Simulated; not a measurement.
Results of a calculation; reference values are marked as such.
Isoelectronic series with 17 electrons, each ion in its NIST ground configuration. Level of theory: Dirac Kohn-Sham, PBE, spin-unpolarised, spherical densities, point nucleus; open shells fill j = l - 1/2 first (a radial shooting solver on a logarithmic mesh with Libxc functionals). Total energies (hartree) and orbital eigenvalues (eV):

| ion | configuration | E (hartree) | 3p3/2 | 3p1/2 |
|---|---|---|---|---|
| Cl | [Ne] 3s2 3p5 | -461.43632 | -8.5474 | -8.6711 |
| Mn8+ | [Ne] 3s2 3p5 | -1136.71236 | -209.3757 | -211.0503 |
| As16+ | [Ne] 3s2 3p5 | -2130.05589 | -610.1734 | -617.5379 |
| Nb24+ | [Ne] 3s2 3p5 | -3450.88021 | -1207.760 | -1229.322 |
| In32+ | [Ne] 3s2 3p5 | -5112.88277 | -2003.399 | -2054.034 |
| La40+ | [Ne] 3s2 3p5 | -7134.6035 | -2999.550 | -3103.036 |
| Tb48+ | [Ne] 3s2 3p5 | -9540.7240 | -4199.511 | -4391.884 |
| Ta56+ | [Ne] 3s2 3p5 | -12364.1348 | -5607.361 | -5941.543 |
| Tl64+ | [Ne] 3s2 3p5 | -15649.2470 | -7227.943 | -7780.404 |
| Ac72+ | [Ne] 3s2 3p5 | -19457.5377 | -9066.864 | -9947.670 |
| Bk80+ | [Ne] 3s2 3p5 | -23877.4601 | -11130.45 | -12499.32 |
| Db88+ | [Ne] 3s2 3p5 | -29043.8206 | -13425.64 | -15519.56 |

Run times: 12 timed runs behind this took 0.07 to 0.08 s of wall time each (median 0.07 s), on one thread (processor not recorded).
